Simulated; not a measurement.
Reactions of C2H6GeO2 (`[CH3][GeH2][O]C=O`).

Program: an electronic-structure code. Geometries: PBE0-D4/def2-TZVP. ΔE: electronic, gas phase. CBS: MP2 limit from def2 TZ/QZ plus the TZ coupled-cluster correction, frozen cores. This one scheme is used for every species. Functionals use def2-TZVPP. Triplets are unrestricted, without spin–orbit coupling. def2 core potentials past Kr. For Ge, W outer-core shells are correlated without core-valence functions, which leaves a few kJ/mol of doubt a bond. Scalar relativity is left out up to krypton. Each species was taken in one conformer, which may not be the lowest.

```json
{"reaction": "`[CH3][GeH2][O]C=O` → `O=C(O)[CH2][GeH3]`", "CCSD(T)/CBS(def2) (kcal/mol)": "13.4"}
{"reaction": "`[CH3][GeH2][O]C=O` + CH₃SH → `C[S][GeH2][CH3]` + `O=CO`", "CCSD(T)/CBS(def2) (kcal/mol)": "-1.0"}
{"reaction": "`[CH3][GeH2][O]C=O` + H₂ → `O=C[O][GeH3]` + CH₄", "CCSD(T)/CBS(def2) (kcal/mol)": "?"}
{"reaction": "`[CH3][GeH2][O]C=O` + `[NH]=[W](=[NH])([OH])[OH]` → `C[O][W](=[NH])(=[NH])[OH]` + `O=C[O][GeH3]`", "CCSD(T)/CBS(def2) (kcal/mol)": "22.0"}
{"reaction": "`[CH3][GeH2][O]C=O` + H₂ → `[CH3][GeH3]` + `O=CO`", "CCSD(T)/CBS(def2) (kcal/mol)": "6.3"}
{"reaction": "`[CH3][GeH2][O]C=O` → `[CH3][GeH]` + `O=CO`", "CCSD(T)/CBS(def2) (kcal/mol)": "50.0"}
{"reaction": "`[CH3][GeH2][O]C=O` + `C#CO` → `C#C[O][GeH2][CH3]` + `O=CO`", "CCSD(T)/CBS(def2) (kcal/mol)": "-1.7"}
{"reaction": "`[CH3][GeH2][O]C=O` + `CBCN` → `CBC(C)N` + `O=C[O][GeH3]`", "CCSD(T)/CBS(def2) (kcal/mol)": "9.2"}
{"reaction": "`[CH3][GeH2][O]C=O` → `COC=O` + `[GeH2]`", "CCSD(T)/CBS(def2) (kcal/mol)": "?"}
{"reaction": "`[CH3][GeH2][O]C=O` → `O=C[O][GeH3]` + `[CH2]` (triplet)", "CCSD(T)/CBS(def2) (kcal/mol)": "?"}
```

Task: Fill in the missing values. (Best estimate.)

Result: Computed: `[CH3][GeH2][O]C=O` + H₂ → `O=C[O][GeH3]` + CH₄: -6.0 kcal/mol; `[CH3][GeH2][O]C=O` → `COC=O` + `[GeH2]`: +68.5 kcal/mol; `[CH3][GeH2][O]C=O` → `O=C[O][GeH3]` + `[CH2]` (triplet): +114.2 kcal/mol.

Largest T1 diagnostic: 0.020, for `[NH]=[W](=[NH])([OH])[OH]`.

Wall times of runs on species here (2 to 15 atoms): PBE0-D4/def2-TZVPP single point (19 runs), 0.05 to 3.9 s each on 2 to 4 threads; PBE0-D4/def2-TZVP relaxation (19 runs), 0.15 s to 2.4 min each on 2 to 4 threads; CCSD(T)/def2-TZVPP single point (19 runs), 0.1 s to 15 min each on 2 to 4 threads, plus one NVIDIA H100 GPU for one of the runs; PBE0-D4/def2-TZVP vibrational analysis (16 runs), 0.15 s to 3.5 min each on 2 to 4 threads. They ran on various AMD EPYC, Arm Neoverse and Intel Xeon processors (where recorded). Some hosts and some GPUs were shared with other jobs. The program was a development build.
